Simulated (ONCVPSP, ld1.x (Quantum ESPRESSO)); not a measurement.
## Hardness and transferability of assorted potentials

Generated with ld1.x 7.5 (TM, RRKJ, ultrasoft, PAW), atompaw 4.2 or ONCVPSP 4.0.1. The cutoff is in Ry: for ld1.x and atompaw files where the sum of valence levels is converged to 10 mRy in a Bessel basis, for ONCV files where the hardest occupied wave has 1 mHa per electron of residual kinetic energy. The error is the largest all-electron minus pseudo excitation energy over each file’s own four to seven test configurations (ionisations up to +4, promotions, holes and added fractions of an electron), all of which were solved. The labels leave out finer settings (local radius, basis sizes, second energies), which also bear on the numbers. Spin-polarised tests are not counted. The rows are a selection from randomly drawn settings: files with unsolved tests, undetermined cutoffs or missed reference levels are left out.

```tsv
element	potential	cutoff (Ry)	largest error (meV)	bound ghosts
F	ONCV, PBEsol, fully relativistic, rc 0.65/1.25/0.95 (spd), local smoothed, core correction yes, reference 2s2 2p4.5, qcut 8.2/9.9/10.3, projectors 2/2/2	538	+631	none
K	ONCV, PBE, non-relativistic, rc 2.05/1.50/1.50 (spd), local d, core correction no, reference 3s2 3p6 4s0.75, qcut 6.5/4.5/7.1, projectors 3/2/0	24	+12	none
V	ONCV, LDA (Perdew-Wang 92), scalar-relativistic, rc 1.75/1.50/1.35 (spd), local d, core correction no, reference 3s2 3p6 3d3 4s1, qcut 6.1/7.2/10.6, projectors 2/2/0	90	-302	none
Cs	TM semilocal, LDA (PZ), scalar-relativistic, rc 4.15/3.80/3.20 (spd), local s, core correction yes, reference 5d0 6s0.5 6p0	6	+2.3	none
Tm	ONCV, PBEsol, scalar-relativistic, rc 1.75/2.15/2.30 (spd), local smoothed, core correction yes, reference 5s2 5p6 5d1 6s0.5, qcut 6.4/7.4/4.4, projectors 2/1/2	33	+22	none
Lu	ONCV, LDA (Perdew-Wang 92), fully relativistic, rc 2.20/2.75/2.95 (spd), local smoothed, core correction no, reference 5s2 5p6 5d1 6s1.5 6p0.5, qcut 5.8/4.7/5.8, projectors 2/2/2	19	+16	none
Ac	ONCV, LDA (Perdew-Wang 92), fully relativistic, rc 2.60/2.20/4.00/4.15 (spdf), local smoothed, core correction yes, reference 6s2 6p6 6d1 7s1, qcut 3.6/2.7/2.4/1.8, projectors 2/3/2/1	67	+67	none
```

(1) Fill in the row for Sc: ONCV, PBEsol, non-relativistic, rc 1.90/1.80/2.25 (spd), local smoothed, core correction yes, reference 3s2 3p6 3d1 4s1.5, qcut 7.8/6.3/6.2, projectors 2/2/1.

(2) Fill in the row for F: ONCV, PBE, scalar-relativistic, rc 0.80/1.80/1.90 (spd), local smoothed, core correction yes, reference 2s1 2p6, qcut 7.2/8/4.6, projectors 1/2/1.

## Answers

(1) cutoff 32 Ry, largest error +216 meV, bound ghosts: none.

(2) cutoff 555 Ry, largest error +3891 meV, bound ghosts: none.

Cost: 9 timed runs behind this took 2.5 to 12 s of wall time each (median 4 s), on one thread (processor not recorded).
